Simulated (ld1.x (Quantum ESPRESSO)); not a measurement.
Building the TM potential for molybdenum (LDA (PZ), fully relativistic).

Mo (Z = 42), norm-conserving Troullier–Martins (Kleinman–Bylander form), made with ld1.x (Quantum ESPRESSO) 7.5 (LDA (PZ), fully relativistic). Core [Ar] 3d10 4s2, reference 4p6 4d5 5s0.75 5p0.25. Waves: 5s (bound): rc 3.15 bohr; 4p (bound): rc 1.80 bohr; 4d (bound): rc 2.20 bohr. Local part: the d channel. Core correction: a·sin(br)/r model core, default radius (core density twice the valence density).

Open shells are filled in proportion to 2j + 1 (rel_dist='average').

Occupied shells without a wave of their own: 5p. They enter only through the test configuration that unscreens the potential, and ld1.x also counts them in the model core charge.

All-electron outer shells of the reference configuration (LDA (PZ), scalar-relativistic, ld1.x):

| shell | level (eV) | outermost node (bohr) | outermost maximum (bohr) |
| --- | --- | --- | --- |
| 3d | -221.67 | – | 0.32 |
| 4s | -64.78 | 0.51 | 0.99 |
| 4p | -38.95 | 0.52 | 1.06 |
| 5s | -4.58 | 1.34 | 2.89 |
| 4d | -4.27 | 0.53 | 1.38 |
| 5p | -1.38 | 1.54 | 4.00 |

Question: Does the generator finish with these settings?

Answer: Yes, a potential is produced.

Question: Estimate the cutoffs (Ry, on a coarse ladder) from which the occupation-weighted sum of valence levels, in a spherical-Bessel basis at the reference potential, stays within 10 and 1 mRy of its value at 400 Ry.

Answer: 40 Ry and 50 Ry.

Question: Does the potential have ghost states?

Answer: Ghost state, extra bound levels that the all-electron valence spectrum of the same l lacks: s at -61.9 eV. A true bound ghost makes a file unfit for plane-wave use.

Question: Tests: 4p6 4d5 5s1 5p0; 4p6 4d5 5s0 5p0; 4p6 4d4 5s0 5p0; 4p6 4d2 5s0 5p0; 4p6 4d5.5 5s0.5 5p0; 4p6 4d4 5s1 5p1; 4p6 4d5 5s0.5 5p0. Which has the largest error in its energy relative to the reference configuration, and how large is it?

Answer: 4p6 4d2 5s0 5p0, with -223 meV (all-electron minus pseudo) on +88.74 eV.

ld1.x takes every shell without a wave as core, so the model core holds the 5p electrons as well and exchange and correlation see them twice. This cancels in the reference configuration, but the file is broken for other ones, and its errors say nothing about a proper core correction.

The run behind this needed 2 s on one thread (processor not recorded).
